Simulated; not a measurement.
Reactions of `CB[SiH](O)S`.

Gas-phase electronic energies from the program, PBE0-D4/def2-TZVP geometries. CCSD(T)/CBS adds triple-zeta CCSD(T) − MP2 to the extrapolated MP2 energy (def2 sets, frozen cores). This one scheme is used for every species, atoms too. DFT in def2-TZVPP. B3LYP here is the variant with VWN-RPA as its local correlation; programs differ in this. Open shells (•) are unrestricted, without spin–orbit coupling. Spin–orbit coupling would lower the free atoms: a little for B, C, O, S, Si. Each species was taken in one conformer, which may not be the lowest. Close contacts that the SMILES don't draw, and that count in the energies: S···B 2.13 Å in `CB[SiH](O)S`.

```tsv
reaction	PBE-D4 (eV)	B3LYP-D4 (eV)	B2PLYP (eV)	r2SCAN-D4 (eV)	CCSD(T)/CBS(def2) (eV)
`CB[SiH](O)S` + H₂ → `O[SiH2]S` + `BC`	-0.11	-0.49	-0.59	-0.31	-0.47
`CB[SiH](O)S` + `[SiH3]N[SiH3]` → `CBN([SiH3])[SiH3]` + `O[SiH2]S`	-1.24	-1.55	-1.57	-1.40	-1.54
`CB[SiH](O)S` + HCl → `CB[SiH](O)Cl` + H₂S	-0.24	-0.54	-0.56	-0.40	-0.50
`CB[SiH](O)S` + `N=C([SiH3])[SiH3]` → `CB[SiH](O)[SiH3]` + `N=C([SiH3])S`	0.68	0.60	0.64	0.65	0.71
`CB[SiH](O)S` + SiH₄ → `CB[SiH](O)[SiH3]` + H₂S	0.77	0.64	0.69	0.76	0.69
`CB[SiH](O)S` → B• + C• + 7 H• + O• + S• + Si•	44.85	44.07	43.56	44.46	44.12
`CB[SiH](O)S` → `BC` + `O[Si]S`	1.41	1.07	1.04	1.44	1.21
`CB[SiH](O)S` + H₂ → `CB[SiH2]S` + H₂O	0.88	0.70	0.68	0.86	0.68
`CB[SiH](O)S` → `BO[SiH2]SC`	-0.70	-1.11	-1.13	-0.88	-1.06
`CB[SiH](O)S` + `OCCO` → `OC[SiH](O)S` + `CBCO`	-0.16	-0.42	-0.41	-0.30	-0.37
```

Largest T1 diagnostic: 0.015, for `O[Si]S`.

Wall-clock times of runs on species here (2 to 15 atoms): PBE-D4/def2-TZVPP single point (20 runs), 0.1 to 7 s each on 2 to 4 threads, plus one NVIDIA H100 GPU for one of the runs; PBE0-D4/def2-TZVP vibrational analysis (14 runs), 0.15 s to 3.5 min each on 2 threads, plus one NVIDIA H100 GPU for one of the runs. They ran on various AMD EPYC and Arm Neoverse processors (where recorded). Some hosts and some GPUs were shared with other jobs. The program was a development build.
